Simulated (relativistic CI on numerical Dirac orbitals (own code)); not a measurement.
**Sensitivity of the levels of Db⁴⁴⁺ to α and to the nuclear radius**

Computed by Dirac-Coulomb-Breit CI, separate exchange-only KLI orbitals for each configuration, derivatives by finite differences, unscaled Slater integrals, QED left out (own radial code, finite nucleus).

Configuration list (outside the closed core [Kr] 4d10): 4f14.5s, 4f14.5p, 4f14.5d, 4f13.5s2, 4f14.5f, 4f12.5s.5p2, 4f13.5s.5p, 4f13.5p2. Levels of other configurations are missing.

With x = (α/α₀)² − 1 an excitation energy changes as ω = ω₀ + qx; K = 2q/ω₀ is the relative enhancement. Terms are leading LS components, so labels can repeat. The field-shift factor is F = δν/δ⟨r²⟩ for the transition from the lowest level.

Lowest level 4f14.5s 2S_1/2.

| Level | ω₀ (cm⁻¹) | q (cm⁻¹) | F (GHz/fm²) |
| --- | --- | --- | --- |
| 4f14.5p 2P°_1/2 | 798421 | 227600 | -13200 |
| 4f14.5p 2P°_3/2 | 2251228 | 2.544e+06 | -15900 |
| 4f13.5s2 2F°_7/2 | 2536591 | -3.349e+06 | 16500 |
| 4f13.5s2 2F°_5/2 | 2744251 | -3.159e+06 | 16500 |
| 4f13.5s.5p 4D_7/2 | 3247255 | -3.143e+06 | 3320 |
| 4f13.5s.5p 2G_9/2 | 3305221 | -3.128e+06 | 3280 |
| 4f13.5s.5p 2G_7/2 | 3306148 | -3.121e+06 | 3260 |
| 4f13.5s.5p 2D_5/2 | 3310603 | -3.123e+06 | 3250 |
| 4f14.5d 2D_3/2 | 3446285 | 2.415e+06 | -15500 |
| 4f13.5s.5p 4G_5/2 | 3457011 | -2.952e+06 | 3370 |
| 4f13.5s.5p 2G_7/2 | 3514867 | -2.937e+06 | 3310 |
| 4f13.5s.5p 2D_5/2 | 3518435 | -2.924e+06 | 3300 |
| 4f13.5s.5p 4F_3/2 | 3524508 | -2.72e+06 | 2930 |

At this charge energies of transitions that change n are usually good to better than 1 %, and those within a shell (Δn = 0) to a few per cent.

Problem. Which transition from the lowest level has the largest |K|?

Solution. 4f13.5s2 2F°_7/2 at 2536591 cm⁻¹, K = -2.64.
